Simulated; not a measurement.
Reactions of `Cl[SiH2][SeH]`.

Isolated molecules relaxed with PBE0-D4/def2-TZVP; ΔE leaves out vibrations. CCSD(T)/CBS is the MP2 limit (def2-TZVPP, def2-QZVPP) plus CCSD(T) − MP2 in def2-TZVPP, frozen cores. This one scheme is used for every species, atoms too. DFT in def2-TZVPP. No spin–orbit coupling; open shells (•) take unrestricted orbitals. Spin–orbit coupling would lower the free atoms: a little for Cl, Si; clearly for Se. For Se outer-core shells are correlated without core-valence functions, so the limit isn't a true one: a few kJ/mol of doubt a bond, and 10 to 20 or more in all where bonds break to atoms. Scalar relativity is left out up to krypton. One conformer a species, not always the lowest.

| reaction | CCSD/CBS(def2) (kcal/mol) | PBE0-D4 (kcal/mol) |
| --- | --- | --- |
| `Cl[SiH2][SeH]` + `BBCl` → `ClBB[SeH]` + `[SiH3]Cl` | -8.0 | -8.8 |
| `Cl[SiH2][SeH]` → Cl• + 3 H• + Se• + Si• | 400.6 | 399.9 |
| `Cl[SiH2][SeH]` + CH₃SH → `CS[SiH2][SeH]` + HCl | 7.6 | 5.9 |
| `Cl[SiH2][SeH]` + `[OH]`• → `Cl[SiH][SeH]`• + H₂O | -30.7 | -33.5 |
| `Cl[SiH2][SeH]` + H• → `Cl[SiH][SeH]`• + H₂ | -15.9 | -17.0 |
| `Cl[SiH2][SeH]` + `S[Si](Cl)(Cl)Cl` → `Cl[SiH2]S[Si](Cl)(Cl)Cl` + H₂Se | -0.8 | -2.0 |
| `Cl[SiH2][SeH]` + `BSC(=N)[SiH3]` → `B[Se][SiH2]Cl` + `N=C([SiH3])S` | 1.2 | 1.8 |
| `Cl[SiH2][SeH]` → H₂Se + `[SiH]Cl` | 60.6 | 62.9 |
| `Cl[SiH2][SeH]` + CH₃OH → `CO[SiH2][SeH]` + HCl | -0.3 | 1.2 |
| `Cl[SiH2][SeH]` → Cl• + `[SiH2][SeH]`• | 107.9 | 106.4 |

Task: Give the CCSD(T)/CBS values in the same order. (Best estimate.)

Result: the program gave: -8.8, 406.6, 6.7, -32.6, -16.1, -1.5, 1.3, 61.1, -0.3, 110.0 kcal/mol.

Largest T1 diagnostic: 0.015, for `BSC(=N)[SiH3]`.

Wall-clock times of runs on species here (2 to 11 atoms): PBE0-D4/def2-TZVPP single point (21 runs), 0.05 to 4.2 s each on 2 to 4 threads, plus one NVIDIA H100 GPU for one of the runs; PBE0-D4/def2-TZVP vibrational analysis (17 runs), 0.15 s to 2.2 min each on 2 to 4 threads. They ran on various AMD EPYC, Arm Neoverse and Intel Xeon processors (where recorded). Some hosts and some GPUs were shared, so the times are rough. The program was a development build.
